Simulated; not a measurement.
Reactions of CH$_{3}$BClFO, SMILES `OB(Cl)CF`.

Calculated with an electronic-structure code (gas phase, PBE0-D4/def2-TZVP geometries, no zero-point term in ΔE). CCSD(T)/CBS adds triple-zeta CCSD(T) − MP2 to the extrapolated MP2 energy (def2 sets, frozen cores). This one scheme is used for every species. DFT in def2-TZVPP. B3LYP here is the variant with VWN-RPA as its local correlation; programs differ in this. Each species was taken in one conformer, which may not be the lowest.

```tsv
reaction	CCSD(T)/CBS(def2) (kJ/mol)
`OB(Cl)CF` + `CNBF` → `OB(F)CF` + `CNBCl`	-33
`OB(Cl)CF` + `C=C[SiH3]` → `C=C[SiH2]B(O)Cl` + `CF`	7
`OB(Cl)CF` + `[CH3][AlH][SH]` → `[CH3][AlH][S]CF` + `OBCl`	32
`OB(Cl)CF` + `NCS` → `NCSCF` + `OBCl`	?
```

(1) Fill in the missing values. (An estimate is asked.)

Largest T1 diagnostic: 0.013, for `C=C[SiH2]B(O)Cl`.

## Answers

(1) The calculation gave: `OB(Cl)CF` + `NCS` → `NCSCF` + `OBCl`: +14.2 kJ/mol.

Wall-clock times of runs on species here: PBE0-D4/def2-TZVP vibrational analysis (9 runs), 7.5 s to 2.4 min each. They ran on 2 threads of various AMD EPYC and Arm Neoverse processors (where recorded). Some shared hosts; development build.
